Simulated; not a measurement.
Exchange energies: the exact (Fock) value of the Kohn-Sham orbitals and density-functional approximations, as 100 (|E| - |E exact|)/|E exact|, negative where the magnitude is too small. Species: Cd25+ [Ar] 3d5; Cm+ [Rn] 5f7 7s2. All-electron calculation, non-relativistic Kohn-Sham, LDA (Slater exchange, Perdew-Wang correlation), spin-polarised, spherical densities, point nucleus. Program: a radial shooting solver on a logarithmic mesh with Libxc functionals. Every spin shell is full or empty, so the densities are truly spherical. Functionals are evaluated on that one density, not self-consistently.

[
 {"functional": "exact (hartree)", "Cd25+": "-117.302", "Cm+": "-462.086"},
 {"functional": "LDA", "Cd25+": "-6.01", "Cm+": "-3.50"},
 {"functional": "B88", "Cd25+": "-0.08", "Cm+": "+0.06"},
 {"functional": "PBE", "Cd25+": "-0.61", "Cm+": "-0.33"},
 {"functional": "revPBE", "Cd25+": "-0.34", "Cm+": "-0.25"},
 {"functional": "PW86", "Cd25+": "-0.16", "Cm+": "-0.44"},
 {"functional": "OPTX", "Cd25+": "+0.83", "Cm+": "+2.11"},
 {"functional": "APBE", "Cd25+": "+0.25", "Cm+": "+0.22"},
 {"functional": "Tao-Mo", "Cd25+": "-0.77", "Cm+": "-0.82"}
]

Time and hardware: of two timed runs behind this, the shorter needed 0.19 s of wall time and the longer 0.48 s, on one thread (processor not recorded).
